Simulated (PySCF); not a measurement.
Isomers of C6H8Ge.

All values: CAM-B3LYP/def2-SVPD (PySCF) at PBE0-D3(BJ)/def2-SVP geometries, gas phase, one conformer each. Core orbitals are frozen in the response; Δα² is half the sum of the squared differences of the principal polarisabilities. The calculation is non-relativistic, for germanium too.

Question: Rank by mean static polarisability, highest first.
A. `[GeH]1([C]#C)[CH2]C=C[CH2]1`
B. `[CH2:1]=[CH:2][GeH:3]1[CH:4]=[CH:5][CH:6]=[CH:7]1` with C1–C2–Ge3–C4 -4°
C. `C#CC1=C[CH2][GeH2][CH2]1`

Answer: C (14.87 Å³), B (14.25 Å³), A (14.02 Å³).

Question: Rank by HOMO energy, highest first.
A. `C#CC1=C[CH2][GeH2][CH2]1`
B. `C(#[C][Ge@@H]([CH3])[C]#C)C`
C. `C#[C][GeH]1[CH2]C=C[CH2]1`

Answer: A (-7.95 eV), C (-8.47 eV), B (-8.86 eV).

Question: Rank by dipole moment, highest first.
A. `C#CC1=C[CH2][GeH2][CH2]1`
B. `[C](#C)[Ge@H]([CH3])[C]#CC`
C. `C#[C][GeH]1[CH2]C=C[CH2]1`

Answer: B (1.15 D), A (0.61 D), C (0.39 D).

All values together:

| SMILES | μ (D) | HOMO (eV) | LUMO (eV) | α (Å³) | Δα (Å³) | ΔSCF removal energy (eV) |
| --- | --- | --- | --- | --- | --- | --- |
| C#[C][Ge@H]([CH3])[C]#CC | 1.15 | -8.86 | 0.89 | 14.76 | 6.21 | 9.59 |
| C#CC1=C[CH2][GeH2][CH2]1 | 0.61 | -7.95 | 0.41 | 14.87 | 8.77 | 8.62 |
| C=[CH][GeH]1[CH]=CC=[CH]1 | 0.49 | -7.95 | -0.32 | 14.25 | 4.27 | 8.60 |
| C#[C][GeH]1[CH2]C=C[CH2]1 | 0.39 | -8.47 | 1.05 | 14.02 | 4.23 | 9.22 |

Conformers: `[CH2:1]=[CH:2][GeH:3]1[CH:4]=[CH:5][CH:6]=[CH:7]1` with C1–C2–Ge3–C4 -4°.

Cost: 4 timed runs behind this (TDDFT CAM-B3LYP/def2-SVPD; inputs of 15 atoms) needed 2.6 to 9.8 min of wall time each, on one thread of various Arm Neoverse and Intel Xeon processors. The hosts were shared, so the times are rough.
